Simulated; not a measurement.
Nudged elastic band run: CH4B2ClSSb

The input (input.yaml):

```yaml
crystal:
  periodic: [false, false, false]
  atoms:
    - { symbol: B, position_ang: [-0.977156, -2.11939, -0.182847] }
    - { symbol: B, position_ang: [0.06474, -0.902535, 0.058891] }
    - { symbol: S, position_ang: [1.526856, -0.300419, 0.865119] }
    - { symbol: C, position_ang: [1.360561, 1.4236, 0.239014] }
    - { symbol: Sb, position_ang: [-0.275889, 1.020521, -1.239702] }
    - { symbol: Cl, position_ang: [-2.036084, 1.996826, 0.084468] }
    - { symbol: H, position_ang: [-2.022135, -2.193333, 0.442649] }
    - { symbol: H, position_ang: [-0.844845, -2.884033, -1.125126] }
    - { symbol: H, position_ang: [0.978972, 2.088118, 1.03738] }
    - { symbol: H, position_ang: [2.30788, 1.819445, -0.176847] }
basis:
  gaussian: { orbitals: def2-SVP }
hamiltonian:
  xc: pbe
  dispersion: d4
neb:
  order_check: false
  images: 7
  f_tol: 0.2
  max_iterations: 60
  final_atoms:
    - { symbol: B, position_ang: [-0.66001449, -1.56346202, -0.38252478] }
    - { symbol: B, position_ang: [0.56054632, -0.50761084, -0.14618114] }
    - { symbol: S, position_ang: [0.961082, 0.89745846, 1.38723656] }
    - { symbol: C, position_ang: [0.91771091, 0.90765816, -0.46633531] }
    - { symbol: Sb, position_ang: [-1.33860308, 0.70679145, -0.97587473] }
    - { symbol: Cl, position_ang: [-2.17830988, 1.66078349, 1.08333656] }
    - { symbol: H, position_ang: [-0.7319717, -2.04075188, -1.5129332] }
    - { symbol: H, position_ang: [-1.28815865, -2.10076057, 0.50979607] }
    - { symbol: H, position_ang: [1.59857894, 1.5667483, -1.0220097] }
    - { symbol: H, position_ang: [2.24203963, 0.42194544, 1.52848867] }
  initial_path:
    images:
      - { positions_ang: [[-0.977156, -2.11939, -0.182847], [0.06474, -0.902535, 0.058891], [1.526856, -0.300419, 0.865119], [1.360561, 1.4236, 0.239014], [-0.275889, 1.020521, -1.239702], [-2.036084, 1.996826, 0.084468], [-2.022135, -2.193333, 0.442649], [-0.844845, -2.884033, -1.125126], [0.978972, 2.088118, 1.03738], [2.30788, 1.819445, -0.176847]] }
      - { positions_ang: [[-0.96839869, -2.12626011, -0.19784334], [0.01677986, -0.8532712, -0.04482278], [1.50927305, -0.24256184, 0.76430965], [1.32431657, 1.48152871, 0.17690114], [-0.35190579, 1.09994675, -1.22795283], [-2.03955356, 1.94902664, 0.23233516], [-2.02160894, -2.1903068, 0.13682391], [-0.76565774, -2.91407955, -0.75788828], [0.96944557, 2.13731654, 1.0106069], [2.41020967, 1.60746088, -0.08947053]] }
      - { positions_ang: [[-0.95964138, -2.13313023, -0.21283969], [-0.03118028, -0.8040074, -0.14853656], [1.4916901, -0.18470469, 0.66350029], [1.28807215, 1.53945742, 0.11478828], [-0.42792258, 1.17937251, -1.21620366], [-2.04302312, 1.90122727, 0.38020232], [-2.02108288, -2.18728061, -0.16900117], [-0.68647048, -2.9441261, -0.39065056], [0.95991914, 2.18651507, 0.9838338], [2.51253933, 1.39547675, -0.00209406]] }
      - { positions_ang: [[-0.95088407, -2.14000034, -0.22783603], [-0.07914042, -0.75474361, -0.25225034], [1.47410715, -0.12684753, 0.56269094], [1.25182772, 1.59738613, 0.05267542], [-0.50393937, 1.25879826, -1.20445448], [-2.04649268, 1.85342791, 0.52806949], [-2.02055682, -2.18425441, -0.47482626], [-0.60728322, -2.97417264, -0.02341285], [0.95039272, 2.23571361, 0.95706071], [2.614869, 1.18349263, 0.08528241]] }
      - { positions_ang: [[-0.94212676, -2.14687045, -0.24283237], [-0.12710056, -0.70547981, -0.35596413], [1.4565242, -0.06899038, 0.46188158], [1.21558329, 1.65531484, -0.00943744], [-0.57995617, 1.33822402, -1.19270531], [-2.04996224, 1.80562854, 0.67593665], [-2.02003076, -2.18122822, -0.78065134], [-0.52809596, -3.00421919, 0.34382487], [0.94086629, 2.28491214, 0.93028761], [2.71719867, 0.97150851, 0.17265889]] }
      - { positions_ang: [[-0.87159869, -2.00101834, -0.27775547], [0.04481116, -0.65601257, -0.30351838], [1.33266365, 0.17262183, 0.69322032], [1.1411152, 1.46840067, -0.12366191], [-0.76961789, 1.18036588, -1.13849767], [-2.08204915, 1.76941728, 0.77778663], [-1.69801599, -2.14610913, -0.96372181], [-0.71811164, -2.77835454, 0.38531767], [1.10529445, 2.10537118, 0.44221328], [2.59840891, 0.83411774, 0.51161633]] }
      - { positions_ang: [[-0.80107063, -1.85516624, -0.31267857], [0.21672288, -0.60654533, -0.25107263], [1.2088031, 0.41423404, 0.92455907], [1.0666471, 1.2814865, -0.23788638], [-0.95927962, 1.02250774, -1.08429002], [-2.11413606, 1.73320602, 0.8796366], [-1.37600123, -2.11099005, -1.14679227], [-0.90812731, -2.55248988, 0.42681047], [1.26972262, 1.92583022, -0.04586105], [2.47961915, 0.69672697, 0.85057378]] }
      - { positions_ang: [[-0.73054256, -1.70931413, -0.34760167], [0.3886346, -0.55707809, -0.19862688], [1.08494255, 0.65584625, 1.15589781], [0.992179, 1.09457233, -0.35211084], [-1.14894135, 0.86464959, -1.03008238], [-2.14622297, 1.69699476, 0.98148658], [-1.05398646, -2.07587097, -1.32986274], [-1.09814298, -2.32662522, 0.46830327], [1.43415078, 1.74628926, -0.53393537], [2.36082939, 0.55933621, 1.18953123]] }
      - { positions_ang: [[-0.66001449, -1.56346202, -0.38252478], [0.56054632, -0.50761084, -0.14618114], [0.961082, 0.89745846, 1.38723656], [0.91771091, 0.90765816, -0.46633531], [-1.33860308, 0.70679145, -0.97587473], [-2.17830988, 1.66078349, 1.08333656], [-0.7319717, -2.04075188, -1.5129332], [-1.28815865, -2.10076057, 0.50979607], [1.59857894, 1.5667483, -1.0220097], [2.24203963, 0.42194544, 1.52848867]] }
```

Run as:

```bash
$ dft run input.yaml --threads 2 --pin off --max-ram 3072MiB --backend cpu --events-out ev --progress --plain --runs-dir out
```

Output, in part (warnings, iteration lines):

```
NEB end point (image 0): max|allowed force component| = 1.449e-2 eV/Å (the criterion of neb.relax_end_points is 4.000e-2)
NEB end point (image 8): max|allowed force component| = 1.778e-2 eV/Å (the criterion of neb.relax_end_points is 4.000e-2)
NEB iter   1: max|band force component| = 4.553e1 eV/Å  barrier→ = 14.9395 eV  barrier← = 14.4020 eV  Δτ_max = 0.2000 Å  (441 SCF iters)
NEB iter   2: max|band force component| = 1.057e1 eV/Å  barrier→ = 6.2531 eV  barrier← = 5.7155 eV  Δτ_max = 0.2000 Å  (301 SCF iters)
NEB iter   3: max|band force component| = 5.884e0 eV/Å  barrier→ = 5.0187 eV  barrier← = 4.4812 eV  Δτ_max = 0.1997 Å  (246 SCF iters)
NEB iter   4: max|band force component| = 2.372e0 eV/Å  barrier→ = 4.1921 eV  barrier← = 3.6546 eV  Δτ_max = 0.1983 Å  (240 SCF iters)
NEB iter   5: max|band force component| = 1.032e0 eV/Å  barrier→ = 3.8083 eV  barrier← = 3.2708 eV  Δτ_max = 0.1990 Å  (227 SCF iters)
NEB iter   6: max|band force component| = 8.570e-1 eV/Å  barrier→ = 3.6044 eV  barrier← = 3.0669 eV  Δτ_max = 0.2000 Å  (220 SCF iters)
NEB iter   7: max|band force component| = 5.873e-1 eV/Å  barrier→ = 3.4989 eV  barrier← = 2.9614 eV  Δτ_max = 0.2000 Å  (222 SCF iters)
NEB iter   8: max|band force component| = 6.893e-1 eV/Å  barrier→ = 3.4583 eV  barrier← = 2.9207 eV  Δτ_max = 0.1002 Å  (225 SCF iters)
NEB iter   9: max|band force component| = 7.063e-1 eV/Å  barrier→ = 3.4662 eV  barrier← = 2.9286 eV  Δτ_max = 0.0500 Å  (222 SCF iters)
NEB iter  10: max|band force component| = 3.596e-1 eV/Å  barrier→ = 3.4437 eV  barrier← = 2.9062 eV  CI = image 5  Δτ_max = 0.0501 Å  (218 SCF iters)
NEB iter  11: max|band force component| = 5.875e-1 eV/Å  barrier→ = 3.4797 eV  barrier← = 2.9421 eV  CI = image 5  Δτ_max = 0.0999 Å  (218 SCF iters)
NEB iter  12: max|band force component| = 9.840e-1 eV/Å  barrier→ = 3.5768 eV  barrier← = 3.0393 eV  CI = image 5  Δτ_max = 0.1001 Å  (220 SCF iters)
NEB iter  13: max|band force component| = 1.295e0 eV/Å  barrier→ = 3.6789 eV  barrier← = 3.1414 eV  CI = image 5  Δτ_max = 0.1999 Å  (220 SCF iters)
NEB iter  14: max|band force component| = 2.135e0 eV/Å  barrier→ = 3.9577 eV  barrier← = 3.4202 eV  CI = image 5  Δτ_max = 0.2000 Å  (251 SCF iters)
NEB iter  15: max|band force component| = 2.603e0 eV/Å  barrier→ = 4.2320 eV  barrier← = 3.6945 eV  CI = image 5  Δτ_max = 0.1996 Å  (230 SCF iters)
NEB iter  16: max|band force component| = 2.987e0 eV/Å  barrier→ = 4.5195 eV  barrier← = 3.9819 eV  CI = image 5  Δτ_max = 0.2000 Å  (230 SCF iters)
NEB iter  17: max|band force component| = 3.313e0 eV/Å  barrier→ = 4.7716 eV  barrier← = 4.2340 eV  CI = image 5  Δτ_max = 0.2000 Å  (230 SCF iters)
NEB iter  18: max|band force component| = 3.367e0 eV/Å  barrier→ = 4.9280 eV  barrier← = 4.3905 eV  CI = image 5  Δτ_max = 0.2000 Å  (218 SCF iters)
NEB iter  19: max|band force component| = 3.353e0 eV/Å  barrier→ = 5.0822 eV  barrier← = 4.5447 eV  CI = image 5  Δτ_max = 0.2000 Å  (228 SCF iters)
NEB iter  20: max|band force component| = 3.438e0 eV/Å  barrier→ = 5.2770 eV  barrier← = 4.7394 eV  CI = image 5  Δτ_max = 0.2000 Å  (229 SCF iters)
NEB iter  21: max|band force component| = 3.545e0 eV/Å  barrier→ = 5.6041 eV  barrier← = 5.0666 eV  CI = image 5  Δτ_max = 0.1987 Å  (223 SCF iters)
NEB iter  22: max|band force component| = 3.313e0 eV/Å  barrier→ = 6.1991 eV  barrier← = 5.6616 eV  CI = image 5  Δτ_max = 0.1961 Å  (234 SCF iters)
NEB iter  23: max|band force component| = 2.920e0 eV/Å  barrier→ = 6.7646 eV  barrier← = 6.2271 eV  CI = image 5  Δτ_max = 0.2000 Å  (235 SCF iters)
NEB iter  24: max|band force component| = 3.056e0 eV/Å  barrier→ = 6.8732 eV  barrier← = 6.3357 eV  CI = image 5  Δτ_max = 0.2000 Å  (230 SCF iters)
NEB iter  25: max|band force component| = 2.916e0 eV/Å  barrier→ = 6.1622 eV  barrier← = 5.6247 eV  CI = image 5  Δτ_max = 0.2000 Å  (232 SCF iters)
NEB iter  26: max|band force component| = 5.175e0 eV/Å  barrier→ = 5.5627 eV  barrier← = 5.0252 eV  CI = image 5  Δτ_max = 0.1004 Å  (226 SCF iters)
NEB iter  27: max|band force component| = 2.407e0 eV/Å  barrier→ = 5.3371 eV  barrier← = 4.7996 eV  CI = image 5  Δτ_max = 0.2000 Å  (223 SCF iters)
NEB iter  28: max|band force component| = 1.963e0 eV/Å  barrier→ = 5.1434 eV  barrier← = 4.6059 eV  CI = image 5  Δτ_max = 0.2000 Å  (223 SCF iters)
NEB iter  29: max|band force component| = 1.666e0 eV/Å  barrier→ = 4.9661 eV  barrier← = 4.4286 eV  CI = image 5  Δτ_max = 0.2000 Å  (224 SCF iters)
NEB iter  30: max|band force component| = 1.366e0 eV/Å  barrier→ = 4.7735 eV  barrier← = 4.2360 eV  CI = image 5  Δτ_max = 0.2000 Å  (231 SCF iters)
NEB iter  31: max|band force component| = 1.154e0 eV/Å  barrier→ = 4.6215 eV  barrier← = 4.0840 eV  CI = image 5  Δτ_max = 0.2000 Å  (224 SCF iters)
NEB iter  32: max|band force component| = 6.892e-1 eV/Å  barrier→ = 4.4928 eV  barrier← = 3.9552 eV  CI = image 5  Δτ_max = 0.2000 Å  (229 SCF iters)
NEB iter  33: max|band force component| = 1.559e0 eV/Å  barrier→ = 4.5274 eV  barrier← = 3.9899 eV  CI = image 5  Δτ_max = 0.1019 Å  (235 SCF iters)
NEB iter  34: max|band force component| = 9.161e-1 eV/Å  barrier→ = 4.6155 eV  barrier← = 4.0780 eV  CI = image 5  Δτ_max = 0.2000 Å  (217 SCF iters)
NEB iter  35: max|band force component| = 6.337e-1 eV/Å  barrier→ = 4.4846 eV  barrier← = 3.9471 eV  CI = image 5  Δτ_max = 0.2000 Å  (234 SCF iters)
NEB iter  36: max|band force component| = 9.689e-1 eV/Å  barrier→ = 4.3969 eV  barrier← = 3.8594 eV  CI = image 5  Δτ_max = 0.1000 Å  (227 SCF iters)
NEB iter  37: max|band force component| = 3.216e-1 eV/Å  barrier→ = 4.3589 eV  barrier← = 3.8213 eV  CI = image 5  Δτ_max = 0.1995 Å  (219 SCF iters)
NEB iter  38: max|band force component| = 3.708e-1 eV/Å  barrier→ = 4.2829 eV  barrier← = 3.7454 eV  CI = image 5  Δτ_max = 0.2000 Å  (213 SCF iters)
NEB iter  39: max|band force component| = 4.233e-1 eV/Å  barrier→ = 4.1970 eV  barrier← = 3.6594 eV  CI = image 5  Δτ_max = 0.1992 Å  (216 SCF iters)
NEB iter  40: max|band force component| = 6.936e-1 eV/Å  barrier→ = 4.0890 eV  barrier← = 3.5515 eV  CI = image 5  Δτ_max = 0.1993 Å  (223 SCF iters)
NEB iter  41: max|band force component| = 1.161e0 eV/Å  barrier→ = 3.9605 eV  barrier← = 3.4230 eV  CI = image 5  Δτ_max = 0.2000 Å  (226 SCF iters)
NEB iter  42: max|band force component| = 1.778e0 eV/Å  barrier→ = 3.9099 eV  barrier← = 3.3723 eV  CI = image 5  Δτ_max = 0.2000 Å  (224 SCF iters)
NEB iter  43: max|band force component| = 1.811e0 eV/Å  barrier→ = 4.1676 eV  barrier← = 3.6301 eV  CI = image 5  Δτ_max = 0.0999 Å  (222 SCF iters)
NEB iter  44: max|band force component| = 1.474e0 eV/Å  barrier→ = 4.0528 eV  barrier← = 3.5153 eV  CI = image 5  Δτ_max = 0.1993 Å  (221 SCF iters)
NEB iter  45: max|band force component| = 1.248e0 eV/Å  barrier→ = 3.9105 eV  barrier← = 3.3729 eV  CI = image 5  Δτ_max = 0.2000 Å  (221 SCF iters)
NEB iter  46: max|band force component| = 9.999e-1 eV/Å  barrier→ = 3.7835 eV  barrier← = 3.2460 eV  CI = image 5  Δτ_max = 0.2000 Å  (224 SCF iters)
NEB iter  47: max|band force component| = 8.182e-1 eV/Å  barrier→ = 3.6192 eV  barrier← = 3.0817 eV  CI = image 5  Δτ_max = 0.2000 Å  (223 SCF iters)
NEB iter  48: max|band force component| = 1.172e0 eV/Å  barrier→ = 3.4003 eV  barrier← = 2.8628 eV  CI = image 5  Δτ_max = 0.2000 Å  (221 SCF iters)
NEB iter  49: max|band force component| = 1.499e0 eV/Å  barrier→ = 3.0839 eV  barrier← = 2.5463 eV  CI = image 5  Δτ_max = 0.1977 Å  (223 SCF iters)
NEB iter  50: max|band force component| = 1.760e0 eV/Å  barrier→ = 2.8587 eV  barrier← = 2.3212 eV  CI = image 5  Δτ_max = 0.1818 Å  (224 SCF iters)
NEB iter  51: max|band force component| = 1.634e0 eV/Å  barrier→ = 2.4131 eV  barrier← = 1.8756 eV  CI = image 5  Δτ_max = 0.0923 Å  (226 SCF iters)
NEB iter  52: max|band force component| = 1.218e0 eV/Å  barrier→ = 2.5050 eV  barrier← = 1.9675 eV  CI = image 5  Δτ_max = 0.1475 Å  (213 SCF iters)
NEB iter  53: max|band force component| = 9.881e-1 eV/Å  barrier→ = 2.3292 eV  barrier← = 1.7917 eV  CI = image 5  Δτ_max = 0.1663 Å  (223 SCF iters)
NEB iter  54: max|band force component| = 8.342e-1 eV/Å  barrier→ = 2.2167 eV  barrier← = 1.6791 eV  CI = image 5  Δτ_max = 0.1644 Å  (215 SCF iters)
NEB iter  55: max|band force component| = 4.854e-1 eV/Å  barrier→ = 2.0649 eV  barrier← = 1.5273 eV  CI = image 5  Δτ_max = 0.1843 Å  (225 SCF iters)
NEB iter  56: max|band force component| = 6.035e-1 eV/Å  barrier→ = 1.9319 eV  barrier← = 1.3944 eV  CI = image 5  Δτ_max = 0.1835 Å  (222 SCF iters)
NEB iter  57: max|band force component| = 5.064e-1 eV/Å  barrier→ = 1.8990 eV  barrier← = 1.3615 eV  CI = image 5  Δτ_max = 0.1797 Å  (229 SCF iters)
NEB iter  58: max|band force component| = 5.306e-1 eV/Å  barrier→ = 1.8750 eV  barrier← = 1.3375 eV  CI = image 5  Δτ_max = 0.0925 Å  (225 SCF iters)
NEB iter  59: max|band force component| = 6.153e-1 eV/Å  barrier→ = 1.8627 eV  barrier← = 1.3252 eV  CI = image 5  Δτ_max = 0.0918 Å  (214 SCF iters)
NEB iter  60: max|band force component| = 6.686e-1 eV/Å  barrier→ = 1.8623 eV  barrier← = 1.3248 eV  CI = image 5  Δτ_max = 0.0462 Å  (209 SCF iters)
Error: NEB band did not converge after 60 iterations: max|band force component| = 6.69e-1 eV/Å (threshold 2.0e-1); raise `neb.max_iterations` in a new run, which can start from the last band evaluated (`neb.initial_path`, with `crystal.atoms` and `neb.final_atoms` set to its first and last images), …
```

It did not converge within its limit. The band didn't meet its force threshold, so its energies are provisional: the largest band force was still 0.67 eV/Å, and over the last iterations the top moved between 1.86 and 1.87 eV. Neighbouring images lie up to 3.2 Å apart, so the band is torn or far too coarse. Inner images lie below an end point, which means an intermediate or an end that isn't the lowest structure nearby. The orbitals stay closed-shell, which can raise the energy where a bond breaks towards radicals; this wasn't checked here.

Final band (atoms are numbered from 1 in the order of the input):

```
image  path coordinate (Å)  energy (eV)  C4–H10 (Å)  B1–Sb5 (Å)  B2–C4 (Å)
    0                 0.00         0.00        1.11        3.39       2.67
    1                 2.02         0.39        1.11        3.73       2.66
    2                 4.05         0.02        1.11        3.51       2.68
    3                 6.07        -0.26        1.11        2.40       2.54
    4                 8.09         0.04        1.10        2.38       2.50
    5                10.12         1.86        1.56        2.32       2.67
    6                13.32         0.90        2.43        2.40       1.55
    7                16.48         1.49        2.56        2.17       1.41
    8                19.64         0.54        2.44        2.44       1.49
```

Time of the run: 16 min on 2 threads of Intel(R) Xeon(R) Platinum 8488C (Sapphire Rapids), with other jobs on the host, peak memory 0.2 GiB.
